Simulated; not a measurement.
Fm4+, configuration [Xe] 4f14 5d10 5f10 6s1.75 6p6 6f0.25 (fractional occupations, a model configuration). All-electron calculation, non-relativistic Kohn-Sham, PBE, spin-polarised, spherical densities, point nucleus; open shells are filled with parallel spins first (spin-orbit coupling, left out, can overturn this in heavy ions); relativity is left out, which matters for an element this heavy. Program: a radial shooting solver on a logarithmic mesh with Libxc functionals.

Local quantities along the radius. ELF = 1/(1 + alpha^2) is the electron localisation function; alpha = (tau - tau_W)/tau_unif compares the Pauli kinetic energy density with that of the uniform gas (summed over spins); s = |grad rho|/(2 (3 pi^2)^(1/3) rho^(4/3)) is the reduced gradient.

| r (bohr) | ELF | alpha | s |
|---|---|---|---|
| 0.001539 | 0.999 | 0.03101 | 0.3986 |
| 0.002119 | 0.999 | 0.03627 | 0.4138 |
| 0.002895 | 0.998 | 0.04475 | 0.4349 |
| 0.003987 | 0.996 | 0.06016 | 0.4655 |
| 0.005491 | 0.992 | 0.09032 | 0.5091 |
| 0.007562 | 0.976 | 0.1566 | 0.5691 |
| 0.01041 | 0.907 | 0.3206 | 0.6408 |
| 0.01434 | 0.652 | 0.7300 | 0.6765 |
| 0.01975 | 0.359 | 1.336 | 0.5427 |
| 0.0272 | 0.417 | 1.182 | 0.3032 |
| 0.03745 | 0.666 | 0.7086 | 0.2858 |
| 0.05158 | 0.653 | 0.7294 | 0.3987 |
| 0.07103 | 0.406 | 1.210 | 0.3666 |
| 0.09704 | 0.523 | 0.9557 | 0.2199 |
| 0.1336 | 0.649 | 0.7350 | 0.3499 |
| 0.184 | 0.352 | 1.357 | 0.3304 |
| 0.2534 | 0.617 | 0.7871 | 0.1934 |
| 0.349 | 0.643 | 0.7457 | 0.4893 |
| 0.4806 | 0.253 | 1.720 | 0.3608 |
| 0.6619 | 0.690 | 0.6704 | 0.2818 |
| 0.9115 | 0.497 | 1.005 | 0.5532 |
| 1.255 | 0.404 | 1.216 | 0.5452 |
| 1.729 | 0.615 | 0.7918 | 0.8486 |
| 2.362 | 0.311 | 1.488 | 1.888 |
| 3.252 | 0.006 | 12.52 | 3.470 |
| 4.479 | 0.003 | 19.37 | 3.289 |
| 6.168 | 0.001 | 42.21 | 8.122 |
| 8.494 | 0.000 | 260.2 | 32.86 |

On this mesh the ELF has minima near r = 0.023, 0.083, 0.18, 0.48, 1.1 bohr, which separate the shells, and maxima near 0.044 (0.70), 0.13 (0.65), 0.30 (0.72), 0.66 (0.69), 1.7 (0.61).

The calculation behind this took 0.24 s (wall time) on one thread (processor not recorded).
